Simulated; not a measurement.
The numbers below are computed, except where a source is named.
Fl, 114 electrons, occupied as [Rn] 5f14 6d10 7p4 (a chosen configuration; the ground configuration is not known). Level of theory: scalar-relativistic Kohn-Sham, PBE, spin-polarised, spherical densities, point nucleus; open shells are filled with parallel spins first (spin-orbit coupling, left out, can overturn this in heavy ions) (a radial shooting solver on a logarithmic mesh with Libxc functionals).

Normalised radial functions P(r) = r R(r), r in bohr:

r	6p up
0.0008349	0.0053
0.00136	0.0110
0.002198	0.0222
0.003552	0.0441
0.00574	0.0840
0.009352	0.1491
0.01511	0.2244
0.02442	0.2425
0.03947	0.0738
0.06379	-0.2599
0.1039	-0.2209
0.1679	0.3874
0.2714	0.0613
0.4386	-0.6384
0.7145	0.5919
1.155	1.0939
1.866	0.3534
3.016	0.0279
4.912	0.0003
7.939	0.0000

6p up: eigenvalue -81.878 eV, 4 radial nodes at r = 0.0442, 0.125, 0.279, 0.595 bohr, <r> = 1.10 bohr, 90 % of the charge inside 1.57 bohr.

The run behind this took 0.43 s of wall time on one thread (processor not recorded).
